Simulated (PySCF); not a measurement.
## NMR parameters of (Cl2In-mu-SMe)2

(Cl2In-mu-SMe)2, C2H6Cl4In2S2, point group C1.

Cartesian coordinates in Å; atom numbers follow the order of the lines, from 1:
```xyz
16

In   -0.240    1.047    1.712
Cl    1.345   -0.476    2.554
Cl   -1.226    2.822    2.855
S    -2.041   -0.372    0.579
C    -1.261   -2.028    0.581
In   -1.097    0.663   -1.565
Cl   -2.648    2.184   -2.408
Cl   -0.106   -1.145   -2.696
S     0.829    1.917   -0.447
C     2.233    0.765   -0.678
H    -0.177   -1.966    0.743
H    -1.719   -2.592    1.403
H    -1.472   -2.514   -0.379
H     2.875    1.203   -1.452
H     2.779    0.683    0.270
H     1.891   -0.225   -1.004
```

GIAO calculations in PySCF on the PBE0-D3(BJ)/def2-SVP structure: isolated species, scalar relativity only through the core potential, equivalent atoms averaged; basis pcSseg-1 (def2-TZVP on In).

Q: Give the isotropic shieldings (ppm) with B3LYP, PBE0.

A: 
| atoms | environment | B3LYP | PBE0 |
| --- | --- | --- | --- |
| Cl2/Cl3/Cl7/Cl8 | chlorine bonded to In | 947 | 972 |
| S4/S9 | sulfur bonded to C, 2 In | 509 | 554 |
| C5/C10 | carbon bonded to S, 3 H | 161.5 | 167.8 |
| H11/H12/H13/H14/H15/H16 | hydrogen on a carbon bonded to S | 28.77 | 28.67 |
| HOMO–LUMO gap (eV) | – | 5.47 | 5.98 |

Q: And the chemical shifts, against references computed in the same way?

A: 
```
                  atoms  nucleus, reference  B3LYP  PBE0
        Cl2/Cl3/Cl7/Cl8      $^{35}$Cl, HCl    -17   -28
                  S4/S9       $^{33}$S, CS2    -24   -58
                 C5/C10       $^{13}$C, TMS   17.8  16.6
H11/H12/H13/H14/H15/H16        $^{1}$H, TMS   2.62  2.60
```

Q: Which part of the shielding of Cl2/Cl3/Cl7/Cl8 depends on the functional?

A: Diamagnetic: B3LYP 1149, PBE0 1149 ppm; paramagnetic: B3LYP -202, PBE0 -177 ppm. The diamagnetic part, set mainly by inner electrons, hardly moves; the paramagnetic part goes with low-lying magnetically allowed excitations and carries the spread.

In is described by an effective core potential, so it has no shielding of its own here; spin–orbit effects on the atoms bonded to it, which can be large, are absent, and the values of these neighbours are rough. The averaged Cl atoms aren't alike in the static structure (σ from 909 to 986 ppm); the average presumes fast exchange among these sites.

Wall time of the runs with 16 atoms in the input: B3LYP/pcSseg-1 In:def2-TZVP NMR shielding, 3.4 min; PBE0/pcSseg-1 In:def2-TZVP NMR shielding, 3.5 min. They ran on one thread of Arm Neoverse N1. Each time covers all that its run computed. The hosts were shared with other jobs, which can slow a run.
